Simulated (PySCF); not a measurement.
An unknown is described by computed data only.

Formula: C2H7N3Si.

| Item | Value |
| --- | --- |
| 13C NMR | chemical shifts (computed TMS as zero) by class: 127.2 (1 C), 29.7 (1 C) ppm [GIAO PBE0/pcSseg-1] |
| Polarisability | 67.4 au [CAM-B3LYP/def2-SVPD] |
| UV, first state | lowest singlet excitation: 6.03 eV (206 nm, f = 0.011) [TDDFT CAM-B3LYP/def2-SVPD] |
| Triplet | lowest triplet excitation (Tamm–Dancoff): 5.76 eV [TDA CAM-B3LYP/def2-SVPD] |
| UV, strongest line | among the 8 lowest singlet transitions: S3 at 6.82 eV (182 nm, f = 0.057) [TDDFT CAM-B3LYP/def2-SVPD] |
| NMR, other nuclei | isotropic shieldings of nuclei other than C and H, by class: -82 (1 N), 246 (1 N), 247 (1 N), 401 (1 Si) ppm [GIAO PBE0/pcSseg-1] |
| Rotational structure | rotational constants A, B, C: 2.960, 2.663, 1.534 GHz [GFN2-xTB] |
| XPS | Si2p3/2 107.8, C1s 291.4, C1s 291.8, N1s 404.8, N1s 404.9, N1s 405.1, Si1s 1847.8 eV [ΔSCF SCAN, pcX-2 on the ionised atom, pcseg-1 elsewhere, spin-free X2C, 2p3/2 from a spin–orbit splitting computed afterwards within the 2p shell] |

Electronic properties: PySCF, gas phase, density fitting. Levels stand in brackets. Isolated species at its GFN2-xTB geometry (one conformer only). NMR classes are plain means over equivalent atoms (diastereotopic ones count apart unless rotation or inversion swaps them), as if these changed places fast.

Question: What is the compound? Reason from the data.

Answer: Numbering: `[CH3:1][NH:2][Si@H:3]([NH2:4])[C:5]#[N:6]`. Its formula, C2H7N3Si, gives 2 degrees of unsaturation: 0 rings and 2 π bonds in the structure found. 2 carbons fall into 2 classes; from least to most shielded: cyano carbon [C5] (127.2 ppm), N-methyl carbon [C1] (29.7 ppm). The other shieldings belong to: -82 ppm, cyano nitrogen [N6]; 246 ppm, silicon-bound nitrogen [N2]; 247 ppm, silicon-bound nitrogen [N4]; 401 ppm, SiH silicon [Si3]. The core levels belong to: Si2p3/2 107.8 eV, SiH silicon [Si3]; C1s 291.4 eV, cyano carbon [C5]; C1s 291.8 eV, N-methyl carbon [C1]; N1s 404.8 eV, silicon-bound nitrogen [N2]; N1s 404.9 eV, cyano nitrogen [N6]; N1s 405.1 eV, silicon-bound nitrogen [N4]; Si1s 1847.8 eV, SiH silicon [Si3]. The optimised geometry has point group C1 and is an asymmetric top. Structure: `CN[Si@H](N)C#N`. The assignments are read from this structure; whether some other isomer fits the data as well wasn't checked. The mirror image fits equally.

The values belong to the conformer `[CH3:1][NH:2][Si@H:3]([NH2:4])[C:5]#[N:6]`: C1–N2–Si3–N4 172°, H–N4–Si3–N2 -46°, H–N4–Si3–N2 176°.

Timing: 3 timed runs behind this (inputs of 13 atoms) took 14 to 60 s of wall time each, on one thread (processor not recorded). Of these: PBE0/pcSseg-1 NMR shielding, 14 s; TDDFT CAM-B3LYP/def2-SVPD, 28 s. The times give a sense of scale, and aren't a controlled comparison.
